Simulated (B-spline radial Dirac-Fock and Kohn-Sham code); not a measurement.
**Energy-loss ionisation edge P2 of Fl**

System: the free flerovium atom, [Rn] 5f14 6d10 7s2 7p2 (predicted ground configuration). The computed values come from a B-spline atomic structure program: the first Born approximation with generalised oscillator strengths from a Dirac-Hartree-Slater potential (longitudinal and transverse terms; continuum final states only, so no white lines or fine structure). The edge is taken at 128.1 eV (orbital energy of the model).

Input of the calculation (task.json; shells as n, l, electrons):

```json
{"items": [{
  "Z": 114,
  "q": 0,
  "cfg": [[1, 0, 2], [2, 0, 2], [2, 1, 6], [3, 0, 2], [3, 1, 6], [3, 2, 10], [4, 0, 2], [4, 1, 6], [4, 2, 10], [4, 3, 14], [5, 0, 2], [5, 1, 6], [5, 2, 10], [5, 3, 14], [6, 0, 2], [6, 1, 6], [6, 2, 10], [7, 0, 2], [7, 1, 2]],
  "A": 290,
  "rrms": 6.1036,
  "do": "eels",
  "beams": [[60, 10], [60, 50], [60, 100], [80, 5], [80, 20], [80, 50], [100, 5], [100, 10], [100, 20], [100, 50], [120, 10], [120, 100], [200, 5], [300, 20]]
}]}
```

Run with: `python xray2_run.py task.json out`

Generalised oscillator strength df/dE of the whole subshell in 10⁻³ per eV, against momentum transfer:

| q (1/a₀) | 20 eV above | 40 eV above | 100 eV above | 300 eV above |
| --- | --- | --- | --- | --- |
| 0.0400 | 10.0 | 6.86 | 2.83 | 0.442 |
| 0.0527 | 10.1 | 6.87 | 2.83 | 0.443 |
| 0.0695 | 10.1 | 6.88 | 2.84 | 0.443 |
| 0.0916 | 10.1 | 6.90 | 2.84 | 0.444 |
| 0.121 | 10.1 | 6.93 | 2.85 | 0.445 |
| 0.159 | 10.2 | 6.98 | 2.87 | 0.447 |
| 0.210 | 10.3 | 7.07 | 2.91 | 0.450 |
| 0.277 | 10.5 | 7.23 | 2.97 | 0.457 |
| 0.365 | 10.9 | 7.50 | 3.08 | 0.467 |
| 0.481 | 11.5 | 7.95 | 3.26 | 0.486 |
| 0.634 | 12.3 | 8.68 | 3.57 | 0.520 |
| 0.836 | 13.5 | 9.77 | 4.07 | 0.582 |
| 1.10 | 14.6 | 11.2 | 4.86 | 0.697 |
| 1.45 | 14.7 | 12.5 | 5.96 | 0.917 |
| 1.91 | 12.6 | 12.3 | 7.06 | 1.36 |
| 2.52 | 7.88 | 9.21 | 7.17 | 2.23 |
| 3.33 | 3.40 | 4.76 | 5.45 | 3.71 |
| 4.39 | 1.06 | 1.74 | 3.26 | 4.60 |
| 5.78 | 0.110 | 0.289 | 1.18 | 2.82 |
| 7.62 | 0.0123 | 0.0320 | 0.219 | 0.516 |
| 10.0 | 0.00831 | 0.0117 | 0.0461 | 0.0516 |
| 13.2 | 0.00216 | 0.00295 | 0.0109 | 0.0139 |
| 17.5 | 0.000124 | 0.000242 | 0.00201 | 0.00286 |
| 23.0 | 7.12e-05 | 8.59e-05 | 0.000207 | 0.000353 |
| 30.3 | 1.94e-05 | 2.33e-05 | 4.62e-05 | 8.01e-05 |
| 40.0 | 3.91e-06 | 4.73e-06 | 7.63e-06 | 1.42e-05 |

As q goes to zero the values tend to the optical oscillator strength. At 300 eV above the edge the largest value on this grid is at q = 4.39 per a₀; a free electron at rest would take up the loss of 428 eV at q = 5.61 per a₀, where the Bethe ridge forms once the loss is well above the edge energy.
